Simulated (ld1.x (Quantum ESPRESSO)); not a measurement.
Pseudopotential generation for radon (Rn): TM, PBEsol, fully relativistic.

- Element: Rn (Z = 86)
- Generator: ld1.x (Quantum ESPRESSO) 7.5
- Type: norm-conserving Troullier–Martins (Kleinman–Bylander form)
- Functional: PBEsol
- Relativity: fully relativistic
- Frozen core: [Xe] 4f14 5d10
- Valence charge: 8
- Reference configuration: 6s2 6p5 (charge +1)
- Partial waves: 6s (bound): rc 1.65 bohr; 6d channel at -0.2 Ry: rc 1.55 bohr; 6p (bound): rc 1.70 bohr
- Local potential: the p channel
- Core correction: Bessel-smoothed model core inside 1.60 bohr

Open shells are filled in proportion to 2j + 1 (rel_dist='average').

* Cutoffs needed: 55 Ry and 110 Ry (the cutoffs (Ry, on a coarse ladder) from which the occupation-weighted sum of valence levels, in a spherical-Bessel basis at the reference potential, stays within 10 and 1 mRy of its value at 400 Ry)
* Ghost test: ghost states, extra bound levels that the all-electron valence spectrum of the same l lacks: s at -76.4 eV, d3/2 at -46.2 eV, d5/2 at -42.2 eV; a true bound ghost makes a file unfit for plane-wave use (spherical-Bessel basis up to 400 Ry, 20 bohr box)
* Largest excitation error: +1688 meV (all-electron minus pseudo) for 6s2 6p2, out of 6 test configurations

Cost: the run behind this needed 1.5 s of wall time on one thread (processor not recorded).
